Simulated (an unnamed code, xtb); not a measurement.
Pulling on the Sb1–Sb2 bond in Sb2 (multiplicity 1 held). Energies count from the point at 2.488 Å.


```
level                                      energy at R = 9.952 Å (kcal/mol)  cost
-----------------------------------------  --------------------------------  ----
GFN2-xTB                                                              76.68     -
R-HF/def2-TZVPP                                                      290.74     -
U-HF/def2-TZVPP                                                        9.29     -
R-PBE/def2-TZVPP                                                     140.62    ×1
U-PBE/def2-TZVPP                                                      74.08     -
R-r2SCAN/def2-TZVPP                                                  155.70    ×3
U-r2SCAN/def2-TZVPP                                                   63.31     -
R-B3LYP/def2-TZVPP                                                   164.94    ×2
U-B3LYP/def2-TZVPP                                                    69.37     -
R-wB97X-V/def2-TZVPP                                                 281.13    ×2
U-wB97X-V/def2-TZVPP                                                  65.82     -
U-MP2/def2-TZVPP                                                      35.96     -
U-SCS-MP2/def2-TZVPP                                                  36.30     -
U-CCSD/def2-TZVPP                                                     46.64     -
R-CCSD(T)/def2-TZVPP                                                -132.28   ×10
U-CCSD(T)/def2-TZVPP                                                  53.49     -
CASSCF(10,8)/def2-TZVPP                                               48.59     -
SC-NEVPT2 on CASSCF(10,8)/def2-TZVPP                                  56.84     -
FIC-NEVPT4(SD) on CASSCF(10,8)/def2-TZVPP                             58.43     -
FIC-MRCISD on CASSCF(10,8)/def2-TZVPP                                 58.23     -
FIC-MRCISD+Q on CASSCF(10,8)/def2-TZVPP                               59.15     -
```

The rows run from -132.28 (R-CCSD(T)/def2-TZVPP) to 290.74 kcal/mol (R-HF/def2-TZVPP). The negative R-CCSD(T) value is a failure of the method, not the bond's true energy: on a closed-shell reference, coupled cluster breaks down as the triple bond is pulled apart, and its curve turns over and falls below the minimum. The 4 U-functionals in def2-TZVPP without D3 or D4 span 10.78, from U-r2SCAN to U-PBE.

R- and RO- levels are restricted; in cc, def2 and unpolarised 6-31G sets they are followed outwards from rest. U- levels take the lowest unrestricted solution at each point, which mixes spins at long bonds. Active spaces are followed from rest. Levels need not reach the same state.

Correlated levels freeze the cores. Filled d and f shells under p-block atoms count as core.

Doubts at one or more of the structures used: a restricted determinant that unrestricted orbitals would lower (R-HF/def2-TZVPP, R-PBE/def2-TZVPP, R-r2SCAN/def2-TZVPP, R-B3LYP/def2-TZVPP, R-wB97X-V/def2-TZVPP, R-CCSD(T)/def2-TZVPP); a spin-contaminated determinant (U-HF/def2-TZVPP, U-PBE/def2-TZVPP, U-r2SCAN/def2-TZVPP, U-B3LYP/def2-TZVPP, U-wB97X-V/def2-TZVPP, U-MP2/def2-TZVPP, U-SCS-MP2/def2-TZVPP, U-CCSD/def2-TZVPP, U-CCSD(T)/def2-TZVPP); T1 above 0.05 (U-CCSD/def2-TZVPP, R-CCSD(T)/def2-TZVPP, U-CCSD(T)/def2-TZVPP); other coupled-cluster roots lie near (R-CCSD(T)/def2-TZVPP).

Codes used: unnamed code (Gaussian basis) for Hartree–Fock, density functionals and correlated methods; xtb for the GFN methods. Values without a source in brackets are computed. In def2 rows elements past Kr take small-core potentials, without spin–orbit coupling. The GFN methods have no spin term and hold the electronic entropy of 300 K.

Costs are rough ratios of core time to R-PBE/def2-TZVPP (about 1.3 s over the structures, on one shared machine); a dash marks a level with no comparable run of its own.

The unnamed code is a first-principles code.
